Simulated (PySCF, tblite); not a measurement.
Isomers of C8H12NP. All values are computed: GFN2-xTB (tblite) harmonic vibrations without scaling, gas phase. This tight-binding method is rough: wavenumbers can miss measured ones by several per cent, in bad cases by 10 to 20. One conformer each.

Electronic energies: PBE0/pcSseg-1 single points on the GFN2-xTB geometries (PySCF, gas phase).

| SMILES | electronic energy, lowest = 0 (kcal/mol) |
| --- | --- |
| C#CCP1(=NC)CC=CC1 | 73.6 |
| CCP(C)c1ccncc1 | 0.0 |
| CC(C)(C)c1cpccn1 | 3.8 |
| C#C[P@@]1(=N)C[C@@H](C)[C@@H]1C=C | 82.3 |

Problem. How do GFN2-xTB zero-point energies change the relative energies?

Solution. 
```tsv
SMILES	ZPE (kcal/mol)	of it from modes above 1550 cm⁻¹	electronic (kcal/mol)	with ZPE, lowest = 0 (kcal/mol)	lowest mode (cm⁻¹)	rings
CCP(C)c1ccncc1	112.0	54.1	0.0	0.0	25	1
CC(C)(C)c1cpccn1	113.4	52.1	3.8	5.2	36	1
C#CCP1(=NC)CC=CC1	109.0	57.1	73.6	70.6	40	1
C#C[P@@]1(=N)C[C@@H](C)[C@@H]1C=C	109.5	58.4	82.3	79.8	41	1
```

The zero-point energies span 4.4 kcal/mol, from `C#CCP1(=NC)CC=CC1` to `CC(C)(C)c1cpccn1`. The order is unchanged.

Problem. And how do the electronic energies of GFN2-xTB itself compare?

Solution. `CCP(C)c1ccncc1` 1.8; `CC(C)(C)c1cpccn1` 0.0; `C#CCP1(=NC)CC=CC1` 51.3; `C#C[P@@]1(=N)C[C@@H](C)[C@@H]1C=C` 65.3 kcal/mol, lowest = 0. Against the energies above, taken from the same isomer `CCP(C)c1ccncc1`, the largest difference is 24.1 kcal/mol.

Problem. What do entropy and thermal enthalpy add at 298.15 K and 1 bar (rigid rotor, harmonic oscillator, one conformer each)?

Solution. 
```json
{"SMILES": "CCP(C)c1ccncc1", "point group": "C1", "symmetry number": "1", "S (cal/(mol K))": "105.0", "H − H(0) (kcal/mol)": "7.63", "ZPE + H − H(0) − TS (kcal/mol)": "88.4"}
{"SMILES": "CC(C)(C)c1cpccn1", "point group": "Cs", "symmetry number": "1", "S (cal/(mol K))": "101.6", "H − H(0) (kcal/mol)": "7.39", "ZPE + H − H(0) − TS (kcal/mol)": "90.5"}
{"SMILES": "C#CCP1(=NC)CC=CC1", "point group": "C1", "symmetry number": "1", "S (cal/(mol K))": "109.8", "H − H(0) (kcal/mol)": "8.31", "ZPE + H − H(0) − TS (kcal/mol)": "84.6"}
{"SMILES": "C#C[P@@]1(=N)C[C@@H](C)[C@@H]1C=C", "point group": "C1", "symmetry number": "1", "S (cal/(mol K))": "110.0", "H − H(0) (kcal/mol)": "8.41", "ZPE + H − H(0) − TS (kcal/mol)": "85.2"}
```

Wall times with 22 atoms in the input: PBE0/pcSseg-1 NMR shielding in PySCF (4 runs), 55 s to 1.9 min each. They ran on one thread of various Arm Neoverse processors. Each time covers all that its run computed. The hosts were shared with other jobs, which can slow a run.
